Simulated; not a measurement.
Values are calculated unless marked as measured or tabulated.
Species: the neptunium ion Np+. Configuration: [Rn] 5f2 6d1 7s1 7p2 (not the ground configuration). Code: a radial shooting solver on a logarithmic mesh with Libxc functionals. Model: scalar-relativistic Kohn-Sham, PBE, spin-polarised, spherical densities, finite nucleus; open shells are filled with parallel spins first (spin-orbit coupling, left out, can overturn this in heavy ions); Fermi nuclear charge, rms radius 5.7436 fm.

Radial electron density D(r) = 4 pi r^2 rho(r):

```
   r/bohr * D(r) (the largest magnitude, 183, reaches the edge; | marks zero)
 0.000631 |   *
0.0008689 |     *
 0.001197 |        *
 0.001648 |            *
 0.002269 |                 *
 0.003125 |                        *
 0.004304 |                               *
 0.005927 |                                     *
 0.008162 |                                       *
  0.01124 |                                      *
  0.01548 |                                   *
  0.02132 |                                     *
  0.02936 |                                              *
  0.04043 |                                                      *
  0.05567 |                                                *
  0.07667 |                                           *
   0.1064 |                                                   *
   0.1466 |                                             *
   0.2018 |                                *
    0.278 |                                     *
   0.3828 |                           *
   0.5271 |             *
    0.726 |          *
   0.9997 |     *
    1.377 |   *
    1.896 | *
    2.611 |*
    3.596 *
    4.952 *
    6.819 *
    9.391 *
```

D(r) has 4 maxima, at r = 0.00843, 0.0417, 0.116, 0.287 bohr, and minima at 0.0170, 0.0737, 0.205 bohr, inside which lie 1.84, 10.84, 30.09 electrons.

The run behind this took 0.29 s of wall time on one thread (processor not recorded).
